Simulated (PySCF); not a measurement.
An unknown is described by computed data only.

Elements present: C, H, N and Si. Monoisotopic mass: 145.1287 u.

* NMR, other nuclei: isotropic shieldings of nuclei other than C and H, by class: 255 (1 N), 333 (1 Si) ppm [GIAO B3LYP/pcSseg-1]
* 1H NMR: chemical shifts (computed TMS as zero) by class: 4.30 (1 H), 1.09 (3 H), 1.08 (3 H), 0.96 (9 H), 0.72 (1 H), -0.11 (2 H) ppm [GIAO B3LYP/pcSseg-1]
* Rotational structure: rotational constants A, B, C: 1.906, 0.876, 0.829 GHz [PBE0-D3(BJ)/def2-SVP]
* 13C NMR: chemical shifts (computed TMS as zero) by class: 27.7 (3 C), 22.5 (1 C), 20.0 (1 C), 19.7 (1 C), 14.4 (1 C) ppm [GIAO B3LYP/pcSseg-1]
* Dipole: 0.69 D [B3LYP/pcSseg-1]

The electronic properties come from PySCF, for the isolated species, density fitting. Levels stand in brackets. Geometry: PBE0-D3(BJ)/def2-SVP, one conformer, isolated molecule. NMR classes are plain means over equivalent atoms (diastereotopic ones count apart unless rotation or inversion swaps them), as if these changed places fast.

Problem. Which formula fits the mass and the elements?

Solution. C7H19NSi (calculated 145.1287). No other formula that holds each of these elements comes within 0.0003 u with a fitting electron parity and a possible valence count.

Problem. Propose a structure and show how it fits.

Solution. Numbering: `[CH3:1][CH:2]([CH3:3])[Si@@H:4]([NH2:5])[C:6]([CH3:7])([CH3:8])[CH3:9]`. Its formula, C7H19NSi, gives 0 degrees of unsaturation, so no ring and no π bond. 7 carbons fall into 5 classes; from least to most shielded: methyl carbon [C7/C8/C9] (27.7 ppm, 3 C), methyl carbon [C3] (22.5 ppm), sp3 carbon bound to silicon [C6] (20.0 ppm), methyl carbon [C1] (19.7 ppm), sp3 carbon bound to silicon [C2] (14.4 ppm). Hydrogen classes from least to most shielded: 1 H on an SiH silicon, Si4 (4.30 ppm), 3 H on a methyl carbon, C1 (1.09 ppm, a mean of values up to 0.5 ppm apart in this geometry), 3 H on a methyl carbon, C3 (1.08 ppm, a mean of values up to 0.6 ppm apart in this geometry), 9 H on 3 methyl carbons, C7/C8/C9 (0.96 ppm, a mean of values up to 0.9 ppm apart in this geometry), 1 H on an sp3 carbon bound to silicon, C2 (0.72 ppm), 2 H on a silicon-bound nitrogen, N5 (-0.11 ppm). The other shieldings belong to: 255 ppm, silicon-bound nitrogen [N5]; 333 ppm, SiH silicon [Si4]. The optimised geometry has point group C1 and is an asymmetric top. Structure: `CC(C)[Si@@H](N)C(C)(C)C`. Computed isomers that give other values at the same levels: `C[SiH2]N(C(C)C)C(C)C` (13C chemical shifts (computed TMS as zero) by class: 49.0 (2 C), 25.8 (4 C), 0.4 (1 C) ppm); `CC[C@@H](C)N([SiH3])C(C)C` (13C chemical shifts (computed TMS as zero) by class: 53.9 (1 C), 50.2 (1 C), 31.9 (1 C), 27.5 (1 C), 23.8 (1 C), 23.5 (1 C), 14.6 (1 C) ppm); `CC(C)N([SiH3])C(C)(C)C` (rotational constant A: 1.563 GHz; this holds for the one conformer computed). The assignments are read from this structure; whether some other isomer fits the data as well wasn't checked. The mirror image fits equally.

Conformer computed: `[CH3:1][CH:2]([CH3:3])[Si@@H:4]([NH2:5])[C:6]([CH3:7])([CH3:8])[CH3:9]`: C1–C2–Si4–N5 -44°, C2–Si4–C6–C7 -55°, H–N5–Si4–C2 -39°, H–N5–Si4–C2 -174°.

Wall-clock times with 28 atoms in the input: B3LYP/pcSseg-1 NMR shielding (3 runs), 1.9 to 2.8 min each; PBE0-D3(BJ)/def2-SVP geometry optimisation (2 runs), 3.3 to 7.2 min each. They ran on one thread of Arm Neoverse N1 or Intel Xeon at 2.5 GHz (where recorded). The times give a sense of scale, and aren't a controlled comparison. Some hosts were shared with other jobs.
